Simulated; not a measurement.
CH5FMoO4 (`C[O][Mo](=[O])([OH])([OH])[F]`). Charge 0, multiplicity 1. Mo takes the def2 core potential. Geometry: relaxed with PBE0-D4/def2-TZVP. It is one conformer, not always the lowest.

```xyz
12

C     1.874    0.490    0.861
O     0.565    0.034    1.045
Mo   -0.975   -0.093    0.048
O    -2.190    0.398    1.063
O    -1.704   -0.273   -1.704
O    -1.057   -1.958    0.038
F    -0.338    1.506   -0.764
H     1.859    1.359    0.193
H     2.286    0.778    1.830
H     2.493   -0.296    0.420
H    -1.584    0.504   -2.259
H    -1.229   -2.450   -0.770
```

Q: What is the dipole moment at r2SCAN/def2-TZVPP? (An estimate is asked.)

A: the program gave: 3.42 D, with components (3.04, -0.78, -1.36) D in this frame, pointing from negative to positive charge.

Q: And with PBE, B3LYP, ωB97M-V? (Estimate.)

A: the program gave: PBE 3.36 D, B3LYP 3.39 D, ωB97M-V 3.25 D.

Q: Give the Mulliken charges with r2SCAN, PBE, B3LYP in def2-TZVPP. (An estimate is asked.)

A: Computed: 
| atom | r2SCAN | PBE | B3LYP |
| --- | --- | --- | --- |
| C1 | 0.02 | -0.11 | -0.10 |
| O2 | -0.43 | -0.36 | -0.44 |
| Mo3 | 1.65 | 1.42 | 1.66 |
| O4 | -0.49 | -0.44 | -0.49 |
| O5 | -0.52 | -0.46 | -0.51 |
| O6 | -0.49 | -0.43 | -0.48 |
| F7 | -0.43 | -0.39 | -0.44 |
| H8 | 0.09 | 0.12 | 0.13 |
| H9 | 0.07 | 0.11 | 0.12 |
| H10 | 0.07 | 0.11 | 0.11 |
| H11 | 0.23 | 0.21 | 0.21 |
| H12 | 0.24 | 0.23 | 0.23 |

B3LYP here is the variant with VWN-RPA as its local correlation; programs differ in this.

Wall-clock times of runs on this molecule (12 atoms): PBE0-D4/def2-TZVPP single point, 5.5 s; B97M-V/def2-TZVPP single point, 13 s; wB97M-V/def2-TZVPP single point, 17 s; PBE0-D4/def2-TZVP relaxation, 2.1 min; PBE0-D4/def2-TZVP vibrational analysis, 5.1 min. They ran on 4 threads of virtual AMD Turin. The hosts were shared with other jobs. The program was a development build.
